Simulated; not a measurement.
`BC(C)[SeH]` + `OC(Cl)I` → `BC(Cl)I` + `CC(O)[SeH]`  (formal exchange of groups at a B–C bond)

Gas-phase electronic energies from the program, PBE0-D4/def2-TZVP geometries. CCSD(T)/CBS is the MP2 limit (def2-TZVPP, def2-QZVPP) plus CCSD(T) − MP2 in def2-TZVPP, frozen cores. Functionals use def2-TZVPP. Elements past krypton have def2 core potentials. For I, Se outer-core shells are correlated without core-valence functions, which leaves a few kJ/mol of doubt a bond. Scalar relativity is left out up to krypton. Each species was taken in one conformer, which may not be the lowest. Close contacts that the SMILES don't draw, and that count in the energies: I···B 2.47 Å in `BC(Cl)I`.

```csv
level,ΔE (kJ/mol)
r2SCAN-D4,-19.5
ωB97M-V,-16.9
```

Problem. What does CCSD(T)/CBS give? (An estimate is asked.)

Solution. The calculation gave: -22.5 kJ/mol. The listed levels differ from it by 3.0, 5.6 kJ/mol.

Largest T1 diagnostic among the species: 0.011.

In def2-TZVPP, CCSD(T) changes the Hartree–Fock value by −25.2 kJ/mol (the triples alone add −4.4 kJ/mol) and MP2 changes it by −28.0 kJ/mol.

CCSD(T)/CBS has its own doubt, a few kJ/mol and more with outer-core shells, so smaller differences from it don't rank the levels.

Wall-clock times of runs on species here (6 to 11 atoms): PBE0-D4/def2-TZVPP single point (4 runs), 2.2 to 4.1 s each on 2 to 4 threads; PBE0-D4/def2-TZVP vibrational analysis (2 runs), 2 to 2.5 min each on 2 threads. They ran on Arm Neoverse V1 or Arm Neoverse V2. The hosts were shared, and the program was a development build.
